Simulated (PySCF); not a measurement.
Löwdin shares of the frontier orbitals

PtCp(CN)(PH3), C₆H₈NPPt (singlet state).
Geometry (PBE0-D3(BJ)/def2-SVP, Å), atoms numbered from 1 in this order:
```
atom  x, y, z in Å
Pt1    0.1584    0.0947   -0.4961
C2     1.3861    0.3594    1.3842
C3     1.0072   -1.0434    1.4537
C4    -0.3787   -1.1053    1.5733
C5    -0.8838    0.2522    1.5559
C6     0.2213    1.1490    1.5769
H7     2.4079    0.7316    1.3221
H8     1.6915   -1.8866    1.3777
H9    -0.9849   -2.0093    1.6009
H10   -1.9292    0.5359    1.6753
H11    0.1766    2.2349    1.6302
C12    1.5212    0.0893   -1.8907
N13    2.3298    0.0870   -2.7298
P14   -1.3528    0.1196   -2.1232
H15   -2.1903   -1.0129   -2.3076
H16   -0.8534    0.2786   -3.4362
H17   -2.3553    1.1248   -2.1062
```

Method: TDDFT B3LYP/def2-SVPD, vertical, gas phase, core orbitals frozen in the response, def2 core potentials past Kr in PySCF 2.14.0, density-fitted response routines. Spin–orbit coupling is left out.

Frontier orbitals with the atoms that hold most of them (Löwdin shares over 4%, at most four atoms; ? is withheld):

```json
{"orbital": "HOMO-3", "ε (eV)": "-7.66", "atoms": "Pt1 36%, N13 26%, C12 18%, C5 6%"}
{"orbital": "HOMO-2", "ε (eV)": "-7.54", "atoms": "Pt1 37%, N13 16%, C12 14%, C5 11%"}
{"orbital": "HOMO-1", "ε (eV)": "-7.48", "atoms": "?"}
{"orbital": "HOMO", "ε (eV)": "-5.80", "atoms": "?"}
{"orbital": "LUMO", "ε (eV)": "-1.81", "atoms": "Pt1 37%, P14 12%, C3 8%, C2 7%"}
{"orbital": "LUMO+1", "ε (eV)": "-0.35", "atoms": "P14 26%, Pt1 14%, H17 13%, H16 12%"}
{"orbital": "LUMO+2", "ε (eV)": "-0.21", "atoms": "P14 33%, Pt1 19%, H15 18%, H16 7%"}
```

(1) Give the leading atoms of the HOMO-1.

(2) Give the leading atoms of the HOMO.

(3) The HOMO–LUMO gap is 4.00 eV. Where does the response calculation put the lowest singlet, and from which orbitals?

## Answers

(1) Pt1 (bonded to 6 C and P) 37%; N13 (bonded to C) 28%; C12 (bonded to N and Pt) 21%; P14 (bonded to Pt and 3 H) 5%.

(2) Pt1 (bonded to 6 C and P) 31%; C6 (bonded to 2 C, Pt and H) 13%; C4 (bonded to 2 C, Pt and H) 13%; C3 (bonded to 2 C, Pt and H) 12%. By element: carbon 38% or more, platinum 31%.

(3) S1 is at 2.83 eV (f = 0.0008), 1.16 eV below the gap, made of HOMO→LUMO (99%). Without the coupling terms of the response equations the lowest excitation would equal the gap.

For S1 the Löwdin share of platinum is 31% in HOMO and 37% in LUMO.

Next come S2 at 4.38 eV (f 0.014), HOMO-1→LUMO (65%), HOMO-2→LUMO (28%); S3 at 4.56 eV (f 0.0032), HOMO-3→LUMO (53%), HOMO-2→LUMO (24%), HOMO-1→LUMO (12%); S4 at 4.61 eV (f 0.0035), HOMO→LUMO+1 (48%), HOMO-3→LUMO (17%), HOMO-2→LUMO (12%); S5 at 4.70 eV (f 0.0092), HOMO→LUMO+1 (45%), HOMO-4→LUMO (26%), HOMO-3→LUMO (17%).

Löwdin shares depend on the basis, the more so with diffuse functions.

Time and hardware: the TDDFT B3LYP/def2-SVPD run behind this (17 atoms in its input) took 4.3 min of wall time on one thread of Intel Xeon at 2.5 GHz, with a peak memory of 1.3 GiB. The host was shared with other jobs, which can slow a run.
